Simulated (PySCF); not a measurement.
RuCp(CO)2(SiMe3), C10H14O2RuSi (singlet state).
Geometry (PBE0-D3(BJ)/def2-SVP, Å), atoms numbered from 1 in this order:
```xyz
28
C10H14O2RuSi angstrom
Ru     0.6497    0.9363    0.4368
C      0.3910    1.9990    2.4367
C      1.4832    1.1062    2.5480
C      0.9937   -0.2259    2.3376
C     -0.4107   -0.1459    2.1188
C     -0.7843    1.2264    2.1544
H      0.4327    3.0815    2.5439
H      2.5163    1.3807    2.7551
H      1.5836   -1.1397    2.3815
H     -1.0835   -0.9871    1.9639
H     -1.7931    1.6171    2.0318
C      2.1806    0.6222   -0.5482
O      3.1479    0.4179   -1.1371
C      0.0696    2.1875   -0.7926
O     -0.3087    2.9745   -1.5423
Si    -0.3791   -0.6596   -1.0602
C      0.0781   -0.4270   -2.8807
C      0.1312   -2.4225   -0.5925
C     -2.2661   -0.5287   -0.9569
H     -0.4299   -1.1878   -3.4962
H      1.1619   -0.5295   -3.0461
H     -0.2284    0.5639   -3.2512
H      1.2207   -2.5500   -0.6917
H     -0.1446   -2.6833    0.4408
H     -0.3554   -3.1498   -1.2639
H     -2.6456   -0.7000    0.0623
H     -2.6018    0.4711   -1.2751
H     -2.7392   -1.2705   -1.6221
```

NICS = −σ at a ghost point: NICS(0) at the centroid of the ring atoms, NICS(1) 1 Å to either side along the normal of their mean plane, zz for the tensor component along that normal. Level: GIAO B3LYP/pcSseg-1 (def2-TZVP on Ru) (PySCF, non-relativistic apart from core potentials, gas phase) on the PBE0-D3(BJ)/def2-SVP geometry, one conformer. Atoms past krypton carry core potentials. Spin–orbit coupling is left out although an atom past zinc is present.

Ring bond lengths (Å): C2–C3 1.415, C3–C4 1.435, C4–C5 1.424, C5–C6 1.423, C6–C2 1.435.

Question: Give the NICS values of each ring in ppm.

Answer: 
```csv
ring,type,NICS(0),"NICS(1), two faces","NICS(1)zz, two faces",rms pucker (Å),"centre to ring atoms, mean (Å)"
C2–C3–C4–C5–C6,5-membered carbocycle,-25.2,-12.2 / -55.1,-31.6 / -45.4,0.01,1.21
```

Question: What do they say, and how far can they be read as aromaticity?

Answer: 
- C2–C3–C4–C5–C6: mean NICS(1)zz -38.5 ppm, shielded. C2, C3, C4, C5, C6 have four or more neighbours, and the NICS criterion for π rings isn't applied. The two faces differ by 13.8 ppm, so no symmetry operation interchanges them. NICS(0) lies 8 ppm above the mean NICS(1).

Question: At the second NICS(1) probe listed for ring C2–C3–C4–C5–C6, 1 Å off the ring, how large is the induced field along the normal in 14.1 T applied along it?

Answer: NICSzz × B0 = -45.4 ppm × 14.1 T = -640 μT, against the applied field.

Question: List the ring angles.

Answer: 
- C2–C3–C4–C5–C6: C2 107.9°, C3 108.1°, C4 107.9°, C5 108.0°, C6 108.0°; sum 540.0° against 540° for a flat convex ring.

Question: How do the values depend on the level or the medium?

Answer: 
```csv
level,"NICS(0), C2–C3–C4–C5–C6","mean NICS(1)zz, C2–C3–C4–C5–C6"
"B3LYP/pcSseg-1 (def2-TZVP on Ru), gas",-25.2,-38.5
"PBE0/pcSseg-1 (def2-TZVP on Ru), gas",-25.8,-40.1
```

The geometry is the same throughout.

Wall time of the runs with 28 atoms in the input: B3LYP/pcSseg-1 Ru:def2-TZVP NMR shielding, 2.3 min; PBE0/pcSseg-1 Ru:def2-TZVP NMR shielding, 3.2 min. They ran on 2 threads of Intel Xeon Platinum 8259CL. Each time covers all that its run computed. The machines were shared, so the times are rough.
